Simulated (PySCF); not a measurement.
Geometry (Å), X unknown:
```
atom      x      y      z
  C1   4.57   0.03   0.03
  X2   3.55  -1.61  -0.29
  C3   1.75  -0.93  -0.29
  C4   0.72  -1.83  -0.10
  C5  -0.59  -1.41  -0.09
  C6  -0.92  -0.06  -0.26
  N7  -2.23   0.36  -0.24
  C8  -2.57   1.71  -0.59
  C9  -3.26  -0.49   0.28
 C10   0.14   0.84  -0.46
 C11   1.45   0.41  -0.48
 H12   4.12   0.57   0.86
 H13   4.58   0.64  -0.87
 H14   5.58  -0.28   0.28
 H15   0.95  -2.88   0.03
 H16  -1.37  -2.15   0.04
 H17  -2.31   2.43   0.21
 H18  -3.65   1.78  -0.76
 H19  -2.07   2.01  -1.51
 H20  -3.57  -1.25  -0.45
 H21  -2.92  -1.00   1.19
 H22  -4.13   0.11   0.54
 H23  -0.06   1.89  -0.59
 H24   2.23   1.14  -0.64
```

Total charge 0, multiplicity 1, GFN2-xTB geometry.

GIAO shieldings of the other atoms, PBE0, x2c-TZVPall-2c with free s on X and pcSseg-1 elsewhere, two-component X2C with screened spin–orbit coupling, gas phase (PySCF).

| atoms | spin-free (ppm) | with spin–orbit (ppm) |
| --- | --- | --- |
| N7 | 207.7 | 208.6 |
| C1 | 170.0 | 179.0 |
| C3 | 51.2 | 61.6 |
| C4/C11 | 53.9 | 54.1 |
| C5/C10 | 71.8 | 71.9 |
| C6 | 36.5 | 37.0 |
| C8/C9 | 145.1 | 145.7 |
| H12/H13/H14 | 29.38 | 29.27 |
| H15/H24 | 24.48 | 24.43 |
| H16/H23 | 25.16 | 25.17 |
| H17/H18/H19/H20/H21/H22 | 28.64 | 28.65 |

The difference holds spin–orbit coupling.

Q: What is X, and roughly what is its own shielding with spin–orbit coupling?

A: X is selenium (Se); σ = 1853 ppm at X2. The compound is `c1(N(C)C)ccc([Se]C)cc1`, C₉H₁₃NSe.

Cost: of two timed runs behind this (inputs of 24 atoms), the shorter took 3.2 min of wall time and the longer 10 min, on one thread of Arm Neoverse V1. The hosts were shared, so the times are rough.
